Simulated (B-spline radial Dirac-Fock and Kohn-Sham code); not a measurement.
Magnetic form factor of the 6d shell of Pa²⁺

System: the Pa²⁺ ion in the configuration 1s2 2s2 2p6 3s2 3p6 3d10 4s2 4p6 4d10 4f14 5s2 5p6 5d10 5f2 6s2 6p6 6d1.

The run's input, task.json:

```json
{"items": [{
  "Z": 91,
  "q": 2,
  "cfg": [[1, 0, 2], [2, 0, 2], [2, 1, 6], [3, 0, 2], [3, 1, 6], [3, 2, 10], [4, 0, 2], [4, 1, 6], [4, 2, 10], [4, 3, 14], [5, 0, 2], [5, 1, 6], [5, 2, 10], [5, 3, 2], [6, 0, 2], [6, 1, 6], [6, 2, 1]],
  "A": 231,
  "rrms": 5.6995,
  "do": ["scatter"],
  "s": [0.0, 0.05, 0.1, 0.15, 0.2, 0.25, 0.3, 0.35, 0.4, 0.45, 0.5, 0.6, 0.7, 0.8, 0.9, 1.0, 1.1, 1.2, 1.4, 1.6, 1.8, 2.0, 2.5, 3.0, 3.5, 4.0, 5.0, 6.0],
  "pz": [0, 0.1, 0.2, 0.3, 0.4, 0.5, 0.6, 0.8, 1.0, 1.2, 1.4, 1.6, 1.8, 2.0, 2.5, 3.0, 4.0, 5.0, 7.0, 10.0, 15.0, 20.0, 30.0, 40.0, 60.0, 100.0],
  "hv_scatter": [1000, 8047.8, 10000, 20000, 30000, 50000, 100000, 1000000]
}]}
```

Launch: `python xray_run.py task.json out`

Level of theory: relativistic Hartree-Fock (Dirac-Fock) wave functions, averaged over the configuration; a B-spline atomic structure program. ⟨j_K⟩ is the integral of the 6d radial density with the spherical Bessel function j_K(4πsr), s = sin θ/λ.

```csv
s (Å⁻¹),⟨j0⟩,⟨j2⟩,⟨j4⟩
0,1.0000,0.0000,0.0000
0.05,0.8413,0.0613,0.0016
0.1,0.4941,0.1749,0.0188
0.15,0.1831,0.2320,0.0582
0.2,0.0124,0.2077,0.0993
0.25,-0.0410,0.1422,0.1198
0.3,-0.0358,0.0771,0.1158
0.35,-0.0138,0.0307,0.0960
0.4,0.0057,0.0047,0.0706
0.45,0.0171,-0.0062,0.0466
0.5,0.0210,-0.0077,0.0272
0.6,0.0158,-0.0001,0.0046
0.7,0.0063,0.0076,-0.0021
0.8,-0.0002,0.0104,-0.0011
0.9,-0.0027,0.0093,0.0022
1,-0.0023,0.0064,0.0048
1.1,-0.0007,0.0034,0.0061
1.2,0.0010,0.0011,0.0061
1.4,0.0029,-0.0008,0.0040
1.6,0.0028,-0.0004,0.0016
```

Radial moments of the shell: ⟨r²⟩ = 9.337, ⟨r⁴⟩ = 139.0, ⟨r⁶⟩ = 3084 in powers of bohr.

Values without a named source are computed, but for edge energies of neutral atoms, which are taken from tables.
